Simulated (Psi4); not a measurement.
I2Pb (SMILES [I][Pb][I]), singlet, at a GFN2-xTB geometry (such geometries of metal compounds can be far from the true shape) (core potentials on I, Pb), with bond 3-1 at 1.6 times its length.

Psi4 was given this input:
```
memory 2 GB

molecule {
0 1
Pb   -0.00852880   -0.00721361    0.96279553
I     1.06067820   -1.86389256   -0.74947342
I    -1.67085504    3.00441335   -1.76189293
}

set {
  basis def2-sv(p)
}

energy('tpss')
print_variables()
```

**Question.** What does this run give for the dipole moment, total energy, number of basis functions, nuclear repulsion energy?

**Answer.** 
The dipole moment is 8.70 D and the total energy is -788.0462 Eh. The number of basis functions is 78. The nuclear repulsion energy is 230.7378 Eh. The run is spin-restricted (closed shell). With one bond stretched this far, a broken-symmetry singlet, which was not tried, may lie lower and have a different dipole moment.
